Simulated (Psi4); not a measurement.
triflic acid (CHF3O3S), singlet, geometry from GFN2-xTB.

Input for Psi4:
```
memory 2 GB

molecule {
0 1
  O     1.41469782   -0.49779905   -1.06169565
  S     0.80886675    0.30104012    0.16311669
  O     1.27034678   -0.28302073    1.37173556
  O     0.90598970    1.68891681   -0.07270317
  C    -0.97345522   -0.20872619   -0.06496558
  F    -1.73274043    0.25154402    0.91428660
  F    -1.43423367    0.23041401   -1.22337302
  F    -1.01685156   -1.53813106   -0.06070275
  H     1.82502020   -1.32350365   -0.79066498
}

set basis sto-3g
set scf_type pk
set puream true
set d_convergence 1e-8
set dft_radial_points 99
set dft_spherical_points 590

energy('cam-b3lyp')
print_variables()
```

**Question.** What is the computed number of basis functions (CAM-B3LYP/STO-3G run with Psi4 1.11)?

**Answer.** 45

**Question.** Predict the dipole moment from CAM-B3LYP/STO-3G.

**Answer.** 2.13 D

**Question.** Give the total energy at the level CAM-B3LYP/STO-3G.

**Answer.** -949.0466 Eh

**Question.** Give the nuclear repulsion energy at the level CAM-B3LYP/STO-3G.

**Answer.** 570.1662 Eh
